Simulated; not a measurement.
Isolated molecules relaxed with PBE0-D4/def2-TZVP; ΔE leaves out vibrations. CCSD(T)/CBS is the MP2 limit (def2-TZVPP, def2-QZVPP) plus CCSD(T) − MP2 in def2-TZVPP, frozen cores. DFT in def2-TZVPP. Each species was taken in one conformer, which may not be the lowest.

Consider the cleavage of the Si–Si bond: `O[SiH2][SiH2][SiH2]F` + `BC(=C)O` → `BC(=C)O[SiH2]F` + `O[SiH2][SiH3]`.

CCSD(T)/CBS gives -1.02 eV.

Task: Another level gave -0.75 eV. Which?
A. r2SCAN/def2-TZVPP
B. PBE-D4/def2-TZVPP
C. ωB97M-V/def2-TZVPP
D. PBE0/def2-TZVPP

Result: B. PBE-D4 -0.75, r2SCAN -0.95, ωB97M-V -1.04, PBE0 -0.84 eV.

Largest T1 diagnostic among the species: 0.013.

In def2-TZVPP, CCSD(T) changes the Hartree–Fock value by +0.20 eV (the triples alone add +0.03 eV) and MP2 changes it by +0.14 eV. From PBE to PBE0 (25 % exact exchange), in def2-TZVPP and without D4, ΔE moves by −0.09 eV.

CCSD(T)/CBS has its own doubt, a few kJ/mol and more with outer-core shells, so smaller differences from it don't rank the levels.

Wall times of runs on species here (9 to 12 atoms): PBE-D4/def2-TZVPP single point (4 runs), 2.2 to 13 s each on 2 to 4 threads; PBE0-D4/def2-TZVP vibrational analysis (2 runs), 80 s to 6.5 min each on 2 threads. They ran on various AMD EPYC, Arm Neoverse and Intel Xeon processors. The hosts were shared, and the program was a development build.
